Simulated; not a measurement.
`CC(C)BCl` + `[OH][Sn][Cl]` → `CC(C)[O][Sn][Cl]` + `BCl`  (substitution at a C–B bond)

Isolated molecules relaxed with PBE0-D4/def2-TZVP; ΔE leaves out vibrations. CCSD(T)/CBS is the MP2 limit (def2-TZVPP, def2-QZVPP) plus CCSD(T) − MP2 in def2-TZVPP, frozen cores. This one scheme is used for every species. Functionals use def2-TZVPP. Elements past krypton have def2 core potentials. For Sn outer-core shells are correlated without core-valence functions, which leaves a few kJ/mol of doubt a bond. Each species was taken in one conformer, which may not be the lowest.

CCSD(T)/CBS gives +15.1 kcal/mol.

Another level gave +15.7 kcal/mol. Which?
A. PBE0-D4/def2-TZVPP
B. PBE0/def2-TZVPP
C. B2PLYP/def2-TZVPP
D. HF/def2-TZVPP

A. PBE0-D4 15.7, B2PLYP 14.7, HF/def2-TZVPP 13.5, PBE0 16.8 kcal/mol.

Largest T1 diagnostic among the species: 0.017.

In def2-TZVPP, CCSD(T) changes the Hartree–Fock value by +1.0 kcal/mol (the triples alone add −0.3 kcal/mol) and MP2 changes it by +2.1 kcal/mol. The D4 term adds −1.9 kcal/mol with B3LYP and −1.1 kcal/mol with PBE0; it sums over pairs of atoms, weighted by their polarisabilities, and B3LYP, whose exchange is more repulsive, gets the larger term.

B3LYP here is the variant with VWN-RPA as its local correlation; programs differ in this.

CCSD(T)/CBS has its own doubt, a few kJ/mol and more with outer-core shells, so smaller differences from it don't rank the levels.

Wall-clock times of runs on species here (4 to 13 atoms): PBE0-D4/def2-TZVPP single point (4 runs), 0.55 to 3.2 s each on 2 to 4 threads, plus one NVIDIA H100 GPU for one of the runs; CCSD(T)/def2-QZVPP single point (2 runs), 6.5 to 78 s each on 2 to 4 threads. They ran on various AMD EPYC and Arm Neoverse processors (where recorded). Some hosts and some GPUs were shared, so the times are rough. The program was a development build.
